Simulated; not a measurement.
Bi37+, configuration [Ar] 3d10 4s2 4p5.5 4d10 5s0.5 (fractional occupations, a model configuration).

Method: Dirac Kohn-Sham, revPBE, spin-unpolarised, spherical densities, finite nucleus; open shells fill j = l - 1/2 first; Fermi nuclear charge, rms radius 5.5211 fm; computed with a radial shooting solver on a logarithmic mesh with Libxc functionals.

Energy parts (Ry):
part                        energy
total                  -41572.0743
kinetic                 48829.6655
electron-nucleus      -100046.7626
Hartree                 10317.7158
exchange-correlation     -672.6930

Orbitals (lengths in bohr, moments of r in powers of bohr; r(max) is where P^2 peaks):
orbital  occ.  eigenvalue (Ry)  <1/r>       <r^4>    r(max)
1s1/2       2        -6760.364  103.2   3.333e-07  0.009660
2s1/2       2        -1306.114  25.57  0.00004754   0.05643
2p1/2       2        -1259.664  25.53  0.00002793   0.04120
2p3/2       4        -1089.296  20.24  0.00004570   0.04903
3s1/2       2        -400.0501  9.431    0.001664    0.1585
3p1/2       2        -379.1949  9.339    0.001434    0.1476
3p3/2       4        -340.5445  7.964    0.002034    0.1631
3d3/2       4        -306.4705  7.845    0.001319    0.1266
3d5/2       6        -298.2822  7.542    0.001462    0.1309
4s1/2       2        -167.2033  4.318     0.02783    0.3442
4p1/2       2        -158.0552  4.234     0.02784    0.3398
4p3/2     3.5        -146.5928  3.770     0.03658    0.3665
4d3/2       4        -131.8834  3.636     0.03529    0.3513
4d5/2       6        -129.5296  3.535     0.03796    0.3587
4f5/2       0        -111.7416  3.336     0.02973    0.2971
4f7/2       0        -111.0729  3.299     0.03065    0.3000
5s1/2     0.5        -90.06214  2.346      0.2673    0.6411
5p1/2       0        -85.85274  2.293      0.2832    0.6477
5p3/2       0        -81.41118  2.106      0.3493    0.6870
5d3/2       0        -74.67627  2.023      0.3813    0.6960
5d5/2       0        -73.74655  1.983      0.4019    0.7066
6s1/2       0        -56.79833  1.495       1.561     1.046

The highest occupied level is 5s1/2 at -1225.4 eV. The configuration is held as typed, so some empty levels lie below it. The electron density at the nucleus is 2.973e+06 e/bohr^3. Summed over all electrons, <r^2> = 3.523 bohr^2, which gives a Langevin (diamagnetic) susceptibility term of -2.79 x 10^-6 cm^3/mol.

Timing: the calculation behind this took 0.13 s on one thread (processor not recorded).
